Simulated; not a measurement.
The numbers below are computed, except where a source is named.
Species: Ir II. Configuration: [Xe] 4f14 5d7 6s1 (the NIST ground configuration).

Level of theory: Dirac Kohn-Sham, BLYP, spin-unpolarised, spherical densities, finite nucleus; open shells are shared between the two j in proportion to 2j + 1; Fermi nuclear charge, rms radius 5.4032 fm (a radial shooting solver on a logarithmic mesh with Libxc functionals).

Energy parts (hartree):
total: -17855.1858
kinetic: 20336.2876
electron-nucleus: -44778.5238
Hartree: 6936.6816
exchange-correlation: -349.6312

Orbitals (lengths in bohr, moments of r in powers of bohr; <r^-3> diverges for s and p1/2; r(max) is where P^2 peaks; r(90%) holds 90 % of the orbital's charge):
orbital  occ.  eigenvalue (hartree)  r(90%)  <r^-3>   <1/r>   r(max)  small-component weight
1s1/2       2             -2792.902  0.0318       -   92.14  0.01082                8.50e-02
2s1/2       2             -488.4907   0.114       -   22.56  0.06251                1.94e-02
2p1/2       2             -468.1041   0.100       -   22.53  0.04620                1.95e-02
2p3/2       4             -408.2773   0.111   18750   18.59  0.05335                1.74e-02
3s1/2       2             -114.4678   0.279       -   8.282   0.1759                6.44e-03
3p1/2       2             -105.3004   0.271       -   8.199   0.1644                6.39e-03
3p3/2       4             -92.20188   0.292    4313   7.175   0.1790                5.79e-03
3d3/2       4             -76.83697   0.265   750.4   7.072   0.1397                5.68e-03
3d5/2       6             -74.00591   0.271   628.8   6.835   0.1437                5.52e-03
4s1/2       2             -24.64436   0.608       -   3.495   0.3977                2.16e-03
4p1/2       2             -20.77110   0.620       -   3.386   0.3964                2.07e-03
4p3/2       4             -17.67161   0.669    1022   3.030   0.4268                1.84e-03
4d3/2       4             -11.30936   0.706   158.0   2.822   0.4210                1.64e-03
4d5/2       6             -10.73406   0.723   129.5   2.739   0.4305                1.58e-03
4f5/2       6              -2.64222   0.863   25.73   2.333   0.3925                1.19e-03
4f7/2       8              -2.52757   0.876   24.48   2.300   0.3972                1.17e-03
5s1/2       2              -3.89288    1.40       -   1.393   0.8913                5.20e-04
5p1/2       2              -2.67516    1.55       -   1.265   0.9467                4.39e-04
5p3/2       4              -2.17466    1.70   161.9   1.136    1.028                3.72e-04
5d3/2     2.8              -0.58672    2.56   13.24  0.8040    1.276                1.92e-04
5d5/2     4.2              -0.54027    2.67   10.41  0.7716    1.317                1.78e-04
6s1/2       1              -0.49890    3.98       -  0.4682    2.331                6.85e-05
6p1/2       0              -0.29433    5.09       -  0.3674    2.863                4.12e-05
6p3/2       0              -0.25793    5.57   11.68  0.3318    3.171                3.41e-05

The highest occupied level is 6s1/2 at -13.576 eV. The density falls to 0.001 e/bohr^3 at r = 4.11 bohr. Summed over all electrons, <r^2> = 52.72 bohr^2, which gives a Langevin (diamagnetic) susceptibility term of -41.8 x 10^-6 cm^3/mol. The electron density at the nucleus is 1.821e+06 e/bohr^3.

Time and hardware: the run behind this took 0.22 s of wall time on one thread (processor not recorded).
